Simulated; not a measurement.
Reactions of C$_{3}$H$_{8}$O$_{2}$ (`CCC(O)O`).

Program: an electronic-structure code. Geometries: PBE0-D4/def2-TZVP. ΔE: electronic, gas phase. CCSD(T)/CBS adds triple-zeta CCSD(T) − MP2 to the extrapolated MP2 energy (def2 sets, frozen cores). This one scheme is used for every species, atoms too. Functionals use def2-TZVPP. Open shells (•) are unrestricted, without spin–orbit coupling. Spin–orbit coupling would lower the free atoms: a little for C, O. One conformer a species, not always the lowest.

```tsv
reaction	PBE0-D4 (kJ/mol)	PBE-D4 (kJ/mol)	HF/CBS(def2) (kJ/mol)	CCSD(T)/CBS(def2) (kJ/mol)
`CCC(O)O` → `[CH2]` (triplet) + `CC(O)O`	432	440	287	435
`CCC(O)O` → `COCCO`	84	82	73	86
`CCC(O)O` + H–F → `OC(O)F` + ethane	-1	-3	-22	12
`CCC(O)O` + `B[SiH2]O` → `B[SiH2]OCC` + `OCO`	59	57	48	63
`CCC(O)O` → `CC(O)CO`	31	31	29	29
`CCC(O)O` → 3 C• + 8 H• + 2 O•	5092	5191	3671	5088
`CCC(O)O` + `CB(O)S` → `COB(C)S` + `CC(O)O`	48	45	42	48
`CCC(O)O` + HCl → `CCC(O)Cl` + H₂O	-3	-6	10	-5
`CCC(O)O` + `CBF` → `CCB(C)F` + `OCO`	-26	-27	-23	-22
`CCC(O)O` → `COCOC`	105	100	89	109
```

Largest T1 diagnostic: 0.012, for `COB(C)S`.

Wall-clock times of runs on species here: PBE0-D4/def2-TZVP vibrational analysis (16 runs), 0.8 s to 3.8 min each. They ran on 2 to 4 threads of various AMD EPYC, Arm Neoverse and Intel Xeon processors (where recorded). Some shared hosts; development build.
